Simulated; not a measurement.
# Redistribution: C2H5F + CHBr2I → CH2FI + C2H4Br2

Gas-phase species: C2H5F `CCF`, singlet; CHBr2I (dibromoiodomethane) `BrC(Br)I`, singlet; CH2FI (fluoroiodomethane) `FCI`, singlet; C2H4Br2 (1,1-dibromoethane) `CC(Br)Br`, singlet. The partners trade CH3 for I; both sit on C, so the bond types are kept.

Shapes, held fixed at every level: PBE0-D4/def2-TZVP. Programs: an electronic-structure code. The zero-point and thermal change to 298 K, harmonic and unscaled (PBE0-D4/def2-TZVP), is +0.6 kJ/mol.

```csv
level,kind,ΔH(298 K) (kJ/mol),less CCSD(T)/def2-TZVPP
SPW92/def2-TZVPP,LDA,-23.5,-2.7
PBE-D4/def2-TZVPP,GGA,-20.9,-0.1
BHLYP-D4/def2-TZVPP,global hybrid,-19.2,+1.6
wB97X-V/def2-TZVPP,range-separated hybrid,-21.4,-0.6
CCSD/def2-SVP,coupled cluster or CI,-20.5,+0.3
CCSD/def2-TZVPP,coupled cluster or CI,-21.4,-0.6
CCSD(T)/def2-TZVPP,coupled cluster or CI,-20.8,0.0
```

The highest level, CCSD(T)/def2-TZVPP, gives ΔH(298 K) = -20.8 kJ/mol; the levels span -23.5 to -19.2. The column of differences is taken from that level and isn't an error. No measured value is set beside it here. For atoms past krypton def2 sets carry core potentials with scalar relativity. Relativity is left out for Br. Outer-core shells of Br, I are correlated, in sets that cover them unevenly.

Time and hardware: 28 timed runs behind this (inputs of 5 to 8 atoms) took 0.4 s to 2.3 min of wall time each (median 3.1 s), on 2 to 4 threads of Arm Neoverse V2 (where recorded). Of these: PBE-D4/def2-TZVPP single point (4 runs), 0.75 to 2.3 s each; PBE0-D4/def2-TZVP vibrational analysis (4 runs), 12 s to 1.9 min each. This isn't a like-for-like benchmark. Some hosts were shared, and the program was a development build.
